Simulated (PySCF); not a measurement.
trans-W(AsH3)2(CO)4, C4H6As2O4W (singlet state).
SMILES: `[O+]#[C-]->[W](<-[AsH3])(<-[AsH3])(<-[C-]#[O+])(<-[C-]#[O+])<-[C-]#[O+]`

The closed-shell ground state was solved at several levels (PySCF, density fitting, gas phase). Geometry: PBE0-D3(BJ)/def2-SVP; no solvent, vibrations or thermal averaging. Atoms past krypton carry effective core potentials; spin–orbit coupling is left out.

```tsv
level	basis functions	HOMO (eV)	LUMO (eV)	gap (eV)	dipole (D)
B3LYP/def2-SVPD	331	-5.98	-1.90	4.08	0.03
PBE0/pcSseg-1 (def2-TZVP on W)	288	-6.08	-1.56	4.52	0.03
```

Question: What might wB97X-D/pcSseg-1 (def2-TZVP on W) (288 basis functions) give for the same quantities?

Answer: HOMO -7.60 eV, LUMO 0.03 eV, gap 7.63 eV, dipole 0.03 D.

Question: Over all these levels, which gives the widest orbital gap and which the narrowest?

Answer: wB97X-D/pcSseg-1 (def2-TZVP on W) (range-separated hybrid) has the widest, 7.63 eV, and B3LYP/def2-SVPD (global hybrid, 20 % exact exchange) the narrowest, 4.08 eV. Functional and basis both differ between the two, so the spread mixes both effects.

Question: How far do the dipole and the HOMO energy spread over the levels?

Answer: The dipole runs from 0.03 to 0.03 D (mean 0.03 D) and the HOMO from -7.60 to -5.98 eV.

Wall time of the runs with 17 atoms in the input: wB97X-D/pcSseg-1 W:def2-TZVP NMR shielding, 58 s; PBE0/pcSseg-1 W:def2-TZVP NMR shielding, 63 s; TDDFT B3LYP/def2-SVPD, 74 s. They ran on 2 threads of Intel Xeon 6975P-C. This isn't a like-for-like benchmark. The hosts were shared, so the times are rough.
